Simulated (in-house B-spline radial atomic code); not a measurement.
**Db: [Rn] 5f14 6d3 9s1 9p1 (an excited or competing configuration)**

Method: Dirac-Hartree-Fock, average of configuration, Fermi nucleus of rms radius 5.95995 fm. Calculated with a B-spline radial code for spherical atoms.

Screening seen three ways: the hydrogenic charge with the same mean radius, Z_r = [3n² - l(l+1)]/(2<r>), the one with the same energy, Z_e = n√(-2ε), and Slater's rules. Values are occupation-weighted means over j. An effective charge above Z reflects the relativistic contraction of the inner shells.

```csv
shell,electrons,ε (eV),<r> (bohr),Z_r,Z_e,Slater
1s,2,-162050,0.01106,135.63,109.14,104.70
2s,2,-32155,0.04546,131.99,97.23,100.85
2p,6,-26097,0.04407,113.45,87.59,100.85
3s,2,-8557.1,0.1194,113.07,75.24,93.75
3p,6,-6877.9,0.1256,99.53,67.45,93.75
3d,10,-5357.8,0.1174,89.43,59.53,83.85
4s,2,-2406.9,0.2569,93.42,53.20,77.25
4p,6,-1845.8,0.2796,82.27,46.59,77.25
4d,10,-1278.7,0.2921,71.89,38.78,65.85
4f,14,-776.32,0.2804,64.18,30.21,54.45
5s,2,-604.95,0.5199,72.13,33.34,47.35
5p,6,-418.09,0.5866,62.22,27.72,47.35
5d,10,-218.68,0.6795,50.78,20.05,33.85
6s,2,-109.16,1.129,47.85,16.99,15.35
6p,6,-59.602,1.396,37.97,12.56,15.35
5f,14,-45.198,0.8939,35.24,9.11,22.45
6d,3,-17.207,2.216,23.01,6.75,4.30
9s,1,-1.8447,13.85,8.77,3.31,1.65
9p,1,-1.1449,17.78,6.78,2.61,1.65
```

The least bound orbital is 9p3/2 at -1.088 eV, and it is also the most diffuse (<r> = 18.45 bohr).

Spin-orbit splittings of the orbital energies (j = l + 1/2 above j = l - 1/2 when positive): 2p 7578 eV, 3p 1819 eV, 3d 332.8 eV, 4p 509.9 eV, 4d 88.05 eV, 4f 24.85 eV, 5p 136.3 eV, 5d 20.47 eV, 6p 25.01 eV, 5f 3.57 eV, 6d 1.014 eV, 9p 0.1718 eV.

For the 1s electron the small component carries 17.5 % of the norm, the zero-frequency Breit interaction raises the level by 822.7 eV, self-energy by 616.3 eV, and vacuum polarisation lowers it by 191 eV.

Time and hardware: the run behind this took 2.9 s on one thread (processor not recorded).
